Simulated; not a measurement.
Harmonic frequencies (cm⁻¹) at PBE0-D4/def2-TZVP from the program: 34, 74, 144, 166, 240, 310, 487, 555, 606, 657, 693, 727, 807, 835, 859, 918, 939, 945, 952, 970, 1033, 1087, 1150, 1286, 1291, 1439, 1451, 2212, 2223, 2225, 2227, 2237, 3026, 3041, 3069, 3087.

Each molecule was computed in one conformer, which needn't be the lowest.

Question: Which molecule is it?
A. `C[SiH](C)[SiH2]F`
B. `F[SiH2]CC[SiH3]`
C. `C[SiH2][SiH](C)F`
D. `CC[SiH](F)[SiH3]`

Answer: B.

Wall-clock times of runs on species here: PBE0-D4/def2-TZVP vibrational analysis (4 runs), 87 s to 6.3 min each. They ran on 4 threads of various AMD EPYC, Arm Neoverse and Intel Xeon processors. Shared hosts; development build.
